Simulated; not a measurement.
All-electron atom: Hf4+ in [Xe] 4f14. Calculated with a radial shooting solver on a logarithmic mesh with Libxc functionals: scalar-relativistic Kohn-Sham, LB94 model potential, spin-polarised, spherical densities, finite nucleus; Fermi nuclear charge, rms radius 5.347 fm.

Normalised radial functions P(r) = r R(r), r in bohr:

r,5s,5p,5d
0.001654,0.0869,0.0036,0.0000
0.002188,0.1054,0.0057,0.0000
0.002919,0.1264,0.0092,0.0001
0.003893,0.1482,0.0148,0.0002
0.005192,0.1680,0.0237,0.0004
0.006925,0.1814,0.0375,0.0009
0.009236,0.1815,0.0582,0.0019
0.01222,0.1601,0.0870,0.0039
0.0163,0.1068,0.1267,0.0081
0.02174,0.0159,0.1746,0.0164
0.029,-0.1056,0.2218,0.0320
0.03867,-0.2270,0.2479,0.0595
0.05158,-0.2879,0.2209,0.1027
0.06825,-0.2200,0.1132,0.1593
0.09102,0.0081,-0.0814,0.2183
0.1214,0.2980,-0.2858,0.2429
0.1619,0.4103,-0.3446,0.1827
0.216,0.1417,-0.1274,0.0098
0.288,-0.3686,0.2802,-0.2224
0.3842,-0.6055,0.5259,-0.3660
0.5083,-0.2189,0.3097,-0.2851
0.678,0.5571,-0.2961,0.0319
0.9043,1.0778,-0.8557,0.4395
1.206,1.0186,-1.0100,0.7455
1.609,0.6055,-0.7659,0.8265
2.146,0.2256,-0.3854,0.6636
2.839,0.0502,-0.1242,0.3779
3.786,0.0052,-0.0210,0.1343
5.05,0.0002,-0.0016,0.0263

5s: eigenvalue -117.32 eV, 4 radial nodes at r = 0.0227, 0.0903, 0.235, 0.554 bohr, <r> = 1.12 bohr, 90 % of the charge inside 1.61 bohr. 5p: eigenvalue -84.875 eV, 3 radial nodes at r = 0.0816, 0.238, 0.596 bohr, <r> = 1.30 bohr, 90 % of the charge inside 1.90 bohr. 5d (empty): eigenvalue -47.768 eV, 2 radial nodes at r = 0.219, 0.662 bohr, <r> = 1.78 bohr, 90 % of the charge inside 2.64 bohr.

Cost: the run behind this took 14 s (wall time) on one thread (processor not recorded).
